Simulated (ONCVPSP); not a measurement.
**Pseudopotential generation for Hf (Z = 72): ONCV, PBE, fully relativistic.**

Hf, optimised norm-conserving Vanderbilt (ONCV), made with ONCVPSP 4.0.1 (PBE, fully relativistic). Core [Xe], reference 4f14 5d2 6s2. Waves: 6s: rc 2.20 bohr, ncon 4, nbas 7, qcut 2.9 1/bohr, 1 projector; p scattering state at 0.39 Ha: rc 2.50 bohr, ncon 4, nbas 7, qcut 3.1 1/bohr, 2 projectors, debl 2.3 Ha; 5d: rc 2.95 bohr, ncon 5, nbas 9, qcut 5.3 1/bohr, 2 projectors, debl 0.7 Ha; 4f: rc 1.15 bohr, ncon 4, nbas 9, qcut 13.5 1/bohr, 2 projectors, debl 0.7 Ha. Local part: polynomial inside 0.80 bohr (lpopt 5, dvloc0 2 Ha). Core correction: none.

Open shells are filled in proportion to 2j + 1.

All-electron outer shells of the reference configuration (PBE, scalar-relativistic, ld1.x):

```json
{"shell": "5p", "level (eV)": "-35.57", "outermost node (bohr)": "0.60", "outermost maximum (bohr)": "1.16"}
{"shell": "4f", "level (eV)": "-16.83", "outermost node (bohr)": "–", "outermost maximum (bohr)": "0.45"}
{"shell": "6s", "level (eV)": "-5.11", "outermost node (bohr)": "1.37", "outermost maximum (bohr)": "2.89"}
{"shell": "5d", "level (eV)": "-2.69", "outermost node (bohr)": "0.67", "outermost maximum (bohr)": "1.69"}
```

(1) Does the generator finish with these settings?

Answers

(1) No. ONCVPSP 4.0.1 stopped with "optimize: ERROR ps0norm > uunorm, code will stop": the continuity conditions at rc already need more norm inside rc than the all-electron wave has, so norm conservation cannot be met. It happened in the s channel.

The ONCVPSP run behind this lasted 0.43 s of wall time on one thread (processor not recorded).
